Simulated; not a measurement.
Reactions of `CCSc1ccccc1`.

Isolated molecules relaxed with PBE0-D4/def2-TZVP; ΔE leaves out vibrations. CCSD(T)/CBS is the MP2 limit (def2-TZVPP, def2-QZVPP) plus CCSD(T) − MP2 in def2-TZVPP, frozen cores. This one scheme is used for every species, atoms too. DFT in def2-TZVPP. B3LYP here is the variant with VWN-RPA as its local correlation; programs differ in this. No spin–orbit coupling; open shells (•) take unrestricted orbitals. Spin–orbit coupling would lower the free atoms: a little for C, S. Elements past krypton have def2 core potentials. For Ge, I outer-core shells are correlated without core-valence functions, so the limit isn't a true one: a few kJ/mol of doubt a bond, and 10 to 20 or more in all where bonds break to atoms. Scalar relativity is left out up to krypton. One conformer a species, not always the lowest.

| reaction | MP2/CBS(def2) (kJ/mol) | CCSD/CBS(def2) (kJ/mol) | B3LYP-D4 (kJ/mol) | ωB97X-V (kJ/mol) | CCSD(T)/CBS(def2) (kJ/mol) |
| --- | --- | --- | --- | --- | --- |
| `CCSc1ccccc1` + `SS` → `CCSS` + `Sc1ccccc1` | -8 | -9 | -9 | -9 | -9 |
| `CCSc1ccccc1` + `C[SiH2][NH][GeH3]` → `C[SiH2][N]([GeH3])c1ccccc1` + `CCS` | 15 | 12 | 9 | 10 | 11 |
| `CCSc1ccccc1` + `C=C(O)S` → `C=C(O)SC` + `CSc1ccccc1` | 4 | 5 | 3 | 4 | 5 |
| `CCSc1ccccc1` + `C[Si]O` → `CO[Si]C` + `CSc1ccccc1` | 65 | 58 | 48 | 52 | 59 |
| `CCSc1ccccc1` → `[CH2]` (triplet) + `CSc1ccccc1` | 453 | 426 | 429 | 447 | 438 |
| `CCSc1ccccc1` + NH₃ → `CCN` + `Sc1ccccc1` | 47 | 34 | 35 | 32 | 39 |
| `CCSc1ccccc1` + HI → `Ic1ccccc1` + `CCS` | 5 | 6 | 13 | 13 | 7 |
| `CCSc1ccccc1` + H₂ → `CSc1ccccc1` + CH₄ | -60 | -69 | -69 | -67 | -65 |
| `CCSc1ccccc1` → 8 C• + 10 H• + S• | 8621 | 8266 | 8453 | 8444 | 8417 |

Largest T1 diagnostic: 0.014, for `CO[Si]C`.

Wall-clock times of runs on species here (2 to 23 atoms): PBE0-D4/def2-TZVPP single point (19 runs), 0.05 to 12 s each on 2 to 6 threads, plus one NVIDIA H100 GPU for 5 of the runs; PBE0-D4/def2-TZVP vibrational analysis (15 runs), 0.15 s to 4 min each on 2 to 4 threads, plus one NVIDIA H100 GPU for 2 of the runs. They ran on various AMD EPYC, Arm Neoverse and Intel Xeon processors (where recorded). Some hosts and some GPUs were shared, and the program was a development build.
